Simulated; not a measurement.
Start from `C=C[SiH]([SiH3])Cl` and change one atom or group to get `N[SiH]([SiH3])Cl`.

PBE0-D4/def2-TZVP geometries, multiplicity 1. Each molecule was computed in one conformer, which needn't be the lowest.

| property | `C=C[SiH]([SiH3])Cl` |
| --- | --- |
| LUMO energy (ωB97M-V/def2-TZVPP) / eV | 0.93 |
| size of the dipole moment (PBE/def2-TZVPP) / D | 1.79 |
| LUMO energy (PBE/def2-TZVPP) / eV | -2.03 |
| LUMO energy (B3LYP/def2-TZVPP) / eV | -1.26 |
| HOMO–LUMO gap (PBE0/def2-TZVPP) / eV | 6.77 |
| HOMO–LUMO gap (ωB97M-V/def2-TZVPP) / eV | 10.82 |

Give the same properties after the change, and the shifts. (Estimate.)

Computed: 
```csv
property,`N[SiH]([SiH3])Cl`,shift
LUMO energy (ωB97M-V/def2-TZVPP) / eV,1.45,0.52
size of the dipole moment (PBE/def2-TZVPP) / D,1.95,0.16
LUMO energy (PBE/def2-TZVPP) / eV,-1.05,0.98
LUMO energy (B3LYP/def2-TZVPP) / eV,-0.42,0.84
HOMO–LUMO gap (PBE0/def2-TZVPP) / eV,7.67,0.90
HOMO–LUMO gap (ωB97M-V/def2-TZVPP) / eV,11.47,0.65
```

With PBE0 the HOMO falls by 0.06 eV and the LUMO rises by 0.86 eV, so the gap widens by about 0.92 eV. PBE moves the HOMO by 0.15 eV and ωB97M-V by -0.13 eV. The zero-point energy changes by -42.6 kJ/mol with -6 modes. Dipoles are sizes alone; their direction can turn.

B3LYP here is the variant with VWN-RPA as its local correlation; programs differ in this.

Positive LUMOs are unbound, so they and the gaps depend on the basis.

Wall-clock times of runs on species here (10 to 12 atoms): PBE0-D4/def2-TZVPP single point (2 runs), 2.8 to 5.5 s each; B97M-V/def2-TZVPP single point (2 runs), 6.5 to 18 s each; PBE0-D4/def2-TZVP relaxation (2 runs), 27 to 60 s each; PBE0-D4/def2-TZVP vibrational analysis (2 runs), 2.4 to 3.4 min each. They ran on 2 to 4 threads of Intel Xeon Platinum 8581C (where recorded). Some hosts were shared with other jobs. The program was a development build.
